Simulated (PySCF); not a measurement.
Geometry:
```
atom   x (Å)   y (Å)   z (Å)
 Si1   0.508   1.702   0.744
  H2   0.181   1.710   2.207
  C3   2.358   1.991   0.587
  H4   2.645   2.943   1.060
  H5   2.686   2.023  -0.463
  H6   2.909   1.180   1.089
  C7  -0.460   3.128  -0.006
  H8  -0.118   3.401  -1.014
  H9  -0.346   4.015   0.638
 H10  -1.533   2.885  -0.057
 N11   0.034   0.114   0.150
Si12  -0.467  -1.034   1.404
 C13  -0.672  -2.789   0.750
 C14   0.835  -1.145   2.759
 C15  -2.118  -0.486   2.121
Si16  -0.011  -0.283  -1.568
 C17   0.534   1.177  -2.629
 C18  -1.768  -0.698  -2.103
 C19   1.157  -1.700  -1.981
 H20   0.297  -3.248   0.503
 H21  -1.330  -2.876  -0.126
 H22  -1.122  -3.387   1.559
 H23   1.814  -1.412   2.330
 H24   0.558  -1.932   3.479
 H25   0.951  -0.204   3.317
 H26  -2.885  -0.468   1.330
 H27  -2.460  -1.172   2.913
 H28  -2.053   0.525   2.552
 H29  -0.208   1.988  -2.641
 H30   0.641   0.814  -3.664
 H31   1.506   1.598  -2.330
 H32  -2.429   0.160  -1.900
 H33  -1.807  -0.906  -3.184
 H34  -2.186  -1.571  -1.579
 H35   1.206  -1.837  -3.074
 H36   0.843  -2.656  -1.539
 H37   2.174  -1.476  -1.622
```

Method: PBE0-D3(BJ)/def2-SVP geometry, NMR shieldings at B3LYP/pcSseg-1/GIAO, in PySCF 2.14.0 with density-fitted response routines (no solvent, single conformer, no relativistic terms, one averaged value for each set of equivalent atoms).

Chemical shifts δ = σref − σ; ¹³C (179.24 ppm) and ¹H (31.38 ppm) and ²⁹Si (337.86 ppm) vs TMS; ¹⁵N (263.54 ppm) vs NH3, all at this level.

```csv
atoms,nucleus,count,δ (ppm)
C3/C7,¹³C,2,?
H2,¹H,1,4.62
Si1,²⁹Si,1,-11.9
H20/H21/H22/H23/H24/H25/H26/H27/H28/H29/H30/H31/H32/H33/H34/H35/H36/H37,¹H,18,0.17
N11,¹⁵N,1,51.7
C13/C14/C15/C17/C18/C19,¹³C,6,?
Si12/Si16,²⁹Si,2,4.9
H4/H5/H6/H8/H9/H10,¹H,6,0.20
```

Problem. Complete the table.

Solution. 
- C13/C14/C15/C17/C18/C19: 4.0 ppm, carbon bonded to Si, 3 H
- C3/C7: 3.1 ppm, carbon bonded to Si, 3 H

Shifts are as computed. Against solution values, carbons near 30 ppm lie about +2 ppm off and those near 130 ppm about +6 ppm. Of 1313 compounds with measured shifts, 239 miss one by over three times the rms of a fit or turn the order of signals round; such compounds aren't used in these exercises. Experimental scales use liquid or dissolved standards, which lie at an offset from isolated NH3 (liquid NH3: subtract about 20 ppm).

Timing: the B3LYP/pcSseg-1 NMR shielding run behind this (37 atoms in its input) needed 65 s on 2 threads of Intel Xeon 6975P-C, with a peak memory of 3.1 GiB. The host was shared with other jobs, which can slow a run.
